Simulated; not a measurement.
Harmonic frequencies (cm⁻¹) at PBE0-D4/def2-TZVP from the program: 112, 210, 254, 462, 524, 641, 657, 713, 735, 862, 900, 928, 1576, 2074, 2135, 3449, 3563, 3660.

Each molecule was computed in one conformer, which needn't be the lowest.

(1) Which molecule is it?
A. `[CH2][Mg][CH3]`•
B. `CO[SiH]Br`•
C. `[CH3][Sn]([OH])[Cl]`•
D. `[NH][GeH2][NH2]`•

## Answers

(1) D.

Wall-clock times of runs on species here: PBE0-D4/def2-TZVP vibrational analysis (4 runs), 55 s to 2.4 min each. They ran on 2 to 4 threads of Arm Neoverse V1 or Arm Neoverse V2 (where recorded). Some shared hosts; development build.
